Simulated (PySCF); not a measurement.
All of these have the formula C4H4O2Si. The calculation used PySCF, TDDFT B3LYP/def2-SVPD, vertical, gas phase, core orbitals frozen in the response. Geometries: GFN2-xTB; one conformer of each isolated species. Triplets are in the Tamm–Dancoff approximation. 'Strongest' means the level of largest summed f among the lowest 8 singlets; it needn't be the same kind of state in each.

Problem. Rank by computed lowest triplet energy, highest first.
A. `C#CC#C[SiH](O)O`
B. `C#C[SiH]1OC=CO1`
C. `C#C[SiH2]C(=O)C=O`
D. `C#C[Si](O)(O)C#C`
E. `O=c1cc([SiH3])c1=O`

Solution. D (4.92 eV), B (3.97 eV), A (3.65 eV), E (2.69 eV), C (2.17 eV).

```csv
SMILES,T1 (eV),HOMO (eV),first f ≥ 0.01 (nm),strongest (eV),gap (eV),f (S1),S1 mainly
C#C[Si](O)(O)C#C,4.92,-7.98,176,7.05,7.08,0.000,H→L (91%)
C#C[SiH]1OC=CO1,3.97,-6.07,213,6.25,5.02,0.000,H→L (100%)
C#CC#C[SiH](O)O,3.65,-7.47,187,6.64,5.92,0.000,H→L (62%)
O=c1cc([SiH3])c1=O,2.69,-7.18,211,5.87,4.31,0.000,H→L (99%)
C#C[SiH2]C(=O)C=O,2.17,-6.90,237,5.24,4.21,0.002,H→L (97%)
```

H and L stand for HOMO and LUMO.

- `C#C[Si](O)(O)C#C`: Löwdin shares by element: HOMO carbon 92%; LUMO carbon 47% or more, silicon 15% (atoms not listed hold the other 38%).
- `C#C[SiH]1OC=CO1`: Löwdin shares by element: HOMO carbon 54% or more, oxygen 36%; LUMO carbon 53% or more, silicon 23%, oxygen 6% or more (atoms not listed hold the other 18%).
- `C#CC#C[SiH](O)O`: Löwdin shares by element: HOMO (one of a set within 0.03 eV) carbon 92%; LUMO carbon 76% (atoms not listed hold the other 24%).
- `O=c1cc([SiH3])c1=O`: Löwdin shares by element: HOMO oxygen 60%, carbon 23% or more (atoms not listed hold the other 18%); LUMO carbon 68% or more, oxygen 11% or more (atoms not listed hold the other 21%).
- `C#C[SiH2]C(=O)C=O`: Löwdin shares by element: HOMO oxygen 53%, carbon 24% or more (atoms not listed hold the other 22%); LUMO carbon 48% or more, oxygen 37%.

Timing: 5 timed runs behind this (TDDFT B3LYP/def2-SVPD; inputs of 11 atoms) needed 24 to 51 s of wall time each (median 41 s), on one thread of various AMD EPYC and Arm Neoverse processors. The hosts were shared, so the times are rough.
